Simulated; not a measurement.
One elementary step

Start structure (CH9Cl3OSi2, closed shell), relaxed at PBE0-D4/def2-TZVP:

Si1  (-0.511, -1.368, 0.183)
Si2  (-1.055, 0.330, 1.704)
Cl3  (-1.446, -3.089, 0.818)
Cl4  (1.542, -1.718, 0.371)
C5  (-0.884, -1.129, -1.612)
H6  (1.095, 2.075, -0.806)
Cl7  (-0.078, 2.508, -1.234)
H8  (2.392, 0.456, -0.026)
O9  (2.527, 1.396, -0.212)
H10  (0.042, 1.326, 1.781)
H11  (-1.220, -0.318, 3.032)
H12  (-2.325, 0.987, 1.305)
H13  (-1.962, -1.013, -1.747)
H14  (-0.392, -0.232, -1.992)
H15  (-0.550, -2.000, -2.180)
H16  (2.824, 1.788, 0.614)
(Å)

The step: CH₆Cl₂Si₂ ([CH3][Si]([SiH3])([Cl])[Cl]) + HCl + H₂O → CH₃Cl₃Si ([CH3][Si]([Cl])([Cl])[Cl]) + SiH₄ + H₂O; bonds formed: Si1–Cl7, Si2–H8, H6–O9; bonds broken: Si1–Si2, H6–Cl7, H8–O9. Basis: def2-TZVPP and def2-QZVPP; cores frozen in the correlated methods. Extrapolation: Hartree–Fock as exp(−7.88 √X), correlation as X^−2.97. Energies below are by CCSD(T) at an estimated basis limit (MP2 extrapolated from triple and quadruple zeta, plus CCSD(T) − MP2 in triple zeta).

Question: What are the electronic barrier and the energy of the step, from the start structure to the end structure? (Judge from chemistry; the value comes from the calculation.)

Answer: Computed: Barrier 48.12 kcal/mol; step energy -17.43 kcal/mol (downhill); reverse barrier, their difference, 65.55 kcal/mol. Barrier and step energy count from the start structure, the reverse barrier from the end structure.

The saddle point: One imaginary mode of 1052i cm⁻¹.
| pair | start (Å) | saddle (Å) | end (Å) |
| --- | --- | --- | --- |
| Si1–Cl7 | 4.15 | 2.36 | 2.05 |
| Si2–H8 | 3.86 | 1.84 | 1.48 |
| H6–O9 | 1.69 | 1.00 | 0.96 |
| Si1–Si2 | 2.34 | 2.52 | 4.91 |
| H6–Cl7 | 1.32 | 2.02 | 2.83 |
| H8–O9 | 0.97 | 1.27 | 3.40 |

Zero-point energy (harmonic, PBE0-D4): ZPE is 62.20 kcal/mol at the start and 61.81 kcal/mol at the saddle, so the barrier goes from 48.12 to 47.73 kcal/mol.

The T1 diagnostic stays at or below 0.011.

Labels in which every atom is bracketed show which atoms are joined, not bond orders.

For scale, one of the runs: CCSD(T)/def2-TZVPP, 398 basis functions, launched by `dft run in.yaml --threads 4 --pin off --events-out ev --progress --plain --max-ram 66560MiB --backend cuda --devices 0, --max-vram 37GiB`. Hardware: 4 CPU threads of an AMD EPYC 7R13 and a share of one NVIDIA H100, shared host. Wall time 19 s; peak host memory 1.7 GiB.
